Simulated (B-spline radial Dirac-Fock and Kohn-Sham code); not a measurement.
## Compton profile of Lr⁴⁷⁺

System: lawrencium as Lr⁴⁷⁺ in the configuration 1s2 2s2 2p6 3s2 3p6 3d10 4s2 4p6 4d10 4f10.

Calculated with a B-spline atomic structure program, using the impulse approximation on configuration-average Dirac-Fock orbitals. pz is in atomic units of momentum; subshell profiles are per electron, for a selection of subshells; open shells are spread over both j values by their weights.

| pz | J total | J 3s1/2 | J 4p3/2 | J 4d3/2 | J 4f7/2 |
| --- | --- | --- | --- | --- | --- |
| 0 | 2.007 | 0.0488 | 0.0635 | 0.0462 | 0.0358 |
| 0.9 | 1.999 | 0.0484 | 0.0635 | 0.0462 | 0.0358 |
| 1.3 | 1.990 | 0.0479 | 0.0634 | 0.0462 | 0.0358 |
| 1.9 | 1.971 | 0.0468 | 0.0629 | 0.0462 | 0.0358 |
| 2.7 | 1.933 | 0.0448 | 0.0612 | 0.0461 | 0.0358 |
| 3.9 | 1.846 | 0.0409 | 0.0553 | 0.0455 | 0.0358 |
| 5.6 | 1.664 | 0.0339 | 0.0406 | 0.0424 | 0.0353 |
| 8.1 | 1.315 | 0.0231 | 0.0180 | 0.0312 | 0.0322 |
| 12 | 0.8253 | 0.0104 | 0.00582 | 0.0112 | 0.0211 |
| 17 | 0.4735 | 0.00433 | 0.00497 | 0.00270 | 0.00840 |
| 24 | 0.2461 | 0.00371 | 0.00149 | 0.00221 | 0.00179 |
| 35 | 0.1049 | 0.00210 | 0.000398 | 0.00100 | 0.000163 |
| 50 | 0.04175 | 0.000387 | 0.000297 | 0.000195 | 9.43e-06 |
| 72 | 0.01552 | 0.000113 | 8.73e-05 | 2.07e-05 | < 1e-6 |
| 100 | 0.006456 | 9.86e-05 | 1.72e-05 | 2.08e-06 | < 1e-6 |

J(0) = 2.007. The 4d5/2 subshell gives the largest part, 14 %.

Mean momentum ⟨p⟩ by subshell (a.u.): 1s1/2 142, 2s1/2 50.0, 2p1/2 64.2, 2p3/2 47.3, 3s1/2 24.2, 3p1/2 28.8, 3p3/2 23.8, 3d3/2 28.5, 3d5/2 27.2, 4s1/2 13.5, 4p1/2 15.2, 4p3/2 13.3, 4d3/2 15.1, 4d5/2 14.6, 4f5/2 16.3, 4f7/2 16.1.
